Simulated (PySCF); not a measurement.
Molecular orbitals of ThS

PBE0 at R = 2.368 Å; PySCF, spin-free X2C with a Gaussian nucleus, basis sets Th ANO-RCC-VDZP, S ANO-RCC-VDZP. State: triplet, about 0.2 electrons in the 5f shell (Mulliken), a second solution, started from another occupation. Only the outer orbitals are listed, counted within each symmetry.

```json
{"spin": "α", "orbital": "19σ", "occ.": "1", "ε (eV)": "-16.70", "on Th (%)": "17", "main shells (%)": "83 S s"}
{"spin": "α", "orbital": "20σ", "occ.": "1", "ε (eV)": "-7.09", "on Th (%)": "29", "main shells (%)": "68 S p, 19 Th d"}
{"spin": "α", "orbital": "11π", "occ.": "1", "ε (eV)": "-6.86", "on Th (%)": "29", "main shells (%)": "71 S p, 23 Th d"}
{"spin": "α", "orbital": "11π", "occ.": "1", "ε (eV)": "-6.86", "on Th (%)": "29", "main shells (%)": "71 S p, 23 Th d"}
{"spin": "α", "orbital": "21σ", "occ.": "1", "ε (eV)": "-5.00", "on Th (%)": "100", "main shells (%)": "78 Th s, 20 Th d"}
{"spin": "α", "orbital": "5δ", "occ.": "1", "ε (eV)": "-4.41", "on Th (%)": "100", "main shells (%)": "98 Th d"}
{"spin": "α", "orbital": "5δ", "occ.": "0", "ε (eV)": "-2.01", "on Th (%)": "100", "main shells (%)": "99 Th d"}
{"spin": "α", "orbital": "12π", "occ.": "0", "ε (eV)": "-1.66", "on Th (%)": "92", "main shells (%)": "49 Th d, 38 Th p"}
{"spin": "α", "orbital": "12π", "occ.": "0", "ε (eV)": "-1.66", "on Th (%)": "92", "main shells (%)": "49 Th d, 38 Th p"}
{"spin": "β", "orbital": "19σ", "occ.": "1", "ε (eV)": "-16.79", "on Th (%)": "16", "main shells (%)": "84 S s"}
{"spin": "β", "orbital": "20σ", "occ.": "1", "ε (eV)": "-7.04", "on Th (%)": "27", "main shells (%)": "70 S p, 18 Th d"}
{"spin": "β", "orbital": "11π", "occ.": "1", "ε (eV)": "-6.86", "on Th (%)": "23", "main shells (%)": "76 S p, 18 Th d"}
{"spin": "β", "orbital": "11π", "occ.": "1", "ε (eV)": "-6.86", "on Th (%)": "23", "main shells (%)": "76 S p, 18 Th d"}
{"spin": "β", "orbital": "21σ", "occ.": "0", "ε (eV)": "-2.32", "on Th (%)": "100", "main shells (%)": "84 Th s, 10 Th d"}
{"spin": "β", "orbital": "5δ", "occ.": "0", "ε (eV)": "-1.16", "on Th (%)": "100", "main shells (%)": "99 Th d"}
{"spin": "β", "orbital": "12π", "occ.": "0", "ε (eV)": "-0.90", "on Th (%)": "92", "main shells (%)": "63 Th d, 20 Th p"}
```

Question: Which are the highest filled and the lowest empty level, where do they sit, and how wide is the gap?

Answer: Highest filled α 5δ at -4.41 eV (in %: 98 Th d); lowest empty β 21σ at -2.32 eV (in %: 84 Th s, 10 Th d); the gap at PBE0 is 2.09 eV.

| Item | Value |
| --- | --- |
| bond order (Mayer) | 2.52 |
| ⟨S²⟩ | 2.011 |
| charge on Th (Mulliken, basis-dependent) | 0.30 |
| charge on Th (Löwdin, basis-dependent) | -0.23 |
| dipole moment (positive dipole means Th(−)S(+)) | -5.92 D |

Spin–orbit coupling is left out, which matters for elements this heavy, above all for dissociation energies.
